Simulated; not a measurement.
C8H10AuF3O2⁺, that is Au(tfac)(C3H6) with one electron fewer. Charge 1, multiplicity 2. Geometry PBE-D4/def2-SVP; atoms count from 1.

```xyz
24

Au   -0.6862   -0.7964    0.2515
O     1.2112   -0.8176   -0.5909
C     2.0547    0.1222   -0.7925
C     3.3757   -0.3106   -1.3733
C     1.8365    1.5005   -0.5189
C     0.6405    2.0164   -0.0148
C     0.5810    3.5542    0.3304
F     1.6884    4.1815   -0.0850
F     0.4695    3.6801    1.6578
F    -0.4842    4.0954   -0.2653
O    -0.4585    1.4431    0.2619
H     3.2564   -1.2497   -1.9443
H     4.0723   -0.5064   -0.5276
H     3.8202    0.4810   -2.0048
H     2.6538    2.2033   -0.7184
C    -2.7009   -0.7718    1.0323
C    -2.2993   -2.1167    1.1185
C    -2.6952   -3.1946    0.1600
H    -3.3638   -0.4409    0.2129
H    -2.6540   -0.1182    1.9197
H    -1.8495   -2.4520    2.0735
H    -1.8752   -3.9162   -0.0263
H    -3.5101   -3.7823    0.6435
H    -3.0834   -2.8043   -0.8000
```

In the def2 sets Au takes a core potential; there is no spin–orbit coupling.

(1) Estimate the Mulliken populations from the PBE0/def2-SVP orbitals of the program.

(2) Where does the spin sit?

(3) And the Mayer bond orders between heavy atoms (over 0.3)?

Answers

(1) 
```json
{"atom": "Au1", "charge (e)": "0.44", "spin (α − β)": "0.28", "d electrons": "9.49"}
{"atom": "O2", "charge (e)": "-0.34", "spin (α − β)": "0.18", "d electrons": "–"}
{"atom": "C3", "charge (e)": "0.16", "spin (α − β)": "-0.03", "d electrons": "–"}
{"atom": "C4", "charge (e)": "-0.06", "spin (α − β)": "0.03", "d electrons": "–"}
{"atom": "C5", "charge (e)": "-0.09", "spin (α − β)": "0.13", "d electrons": "–"}
{"atom": "C6", "charge (e)": "0.07", "spin (α − β)": "-0.06", "d electrons": "–"}
{"atom": "C7", "charge (e)": "0.64", "spin (α − β)": "0.05", "d electrons": "–"}
{"atom": "F8", "charge (e)": "-0.15", "spin (α − β)": "0.01", "d electrons": "–"}
{"atom": "F9", "charge (e)": "-0.15", "spin (α − β)": "0.00", "d electrons": "–"}
{"atom": "F10", "charge (e)": "-0.15", "spin (α − β)": "0.00", "d electrons": "–"}
{"atom": "O11", "charge (e)": "-0.27", "spin (α − β)": "0.36", "d electrons": "–"}
{"atom": "H12", "charge (e)": "0.11", "spin (α − β)": "0.00", "d electrons": "–"}
{"atom": "H13", "charge (e)": "0.13", "spin (α − β)": "0.00", "d electrons": "–"}
{"atom": "H14", "charge (e)": "0.11", "spin (α − β)": "0.00", "d electrons": "–"}
{"atom": "H15", "charge (e)": "0.10", "spin (α − β)": "-0.01", "d electrons": "–"}
{"atom": "C16", "charge (e)": "-0.04", "spin (α − β)": "-0.04", "d electrons": "–"}
{"atom": "C17", "charge (e)": "-0.29", "spin (α − β)": "0.07", "d electrons": "–"}
{"atom": "C18", "charge (e)": "-0.02", "spin (α − β)": "0.00", "d electrons": "–"}
{"atom": "H19", "charge (e)": "0.15", "spin (α − β)": "0.00", "d electrons": "–"}
{"atom": "H20", "charge (e)": "0.16", "spin (α − β)": "0.00", "d electrons": "–"}
{"atom": "H21", "charge (e)": "0.16", "spin (α − β)": "0.00", "d electrons": "–"}
{"atom": "H22", "charge (e)": "0.11", "spin (α − β)": "0.00", "d electrons": "–"}
{"atom": "H23", "charge (e)": "0.13", "spin (α − β)": "0.02", "d electrons": "–"}
{"atom": "H24", "charge (e)": "0.09", "spin (α − β)": "0.00", "d electrons": "–"}
```
Mulliken values depend strongly on the basis.

(2) Summed by element: Au 0.28, O 0.55, C 0.15, F 0.02, H 0.01, of 1 unpaired in all. Largest on single atoms: O11 0.36, Au1 0.28, O2 0.18.

(3) Au1–O2 0.49 (2.08 Å); Au1–O11 0.46 (2.25 Å); Au1–C16 0.58 (2.16 Å); Au1–C17 0.47 (2.26 Å); O2–C3 1.46 (1.28 Å); C3–C4 1.06 (1.51 Å); C3–C5 1.24 (1.42 Å); C5–C6 1.37 (1.40 Å); C6–C7 0.87 (1.58 Å); C6–O11 1.49 (1.27 Å); C7–F8 1.13 (1.34 Å); C7–F9 1.14 (1.34 Å); C7–F10 1.15 (1.33 Å); C16–C17 1.35 (1.41 Å); C17–C18 1.06 (1.50 Å).
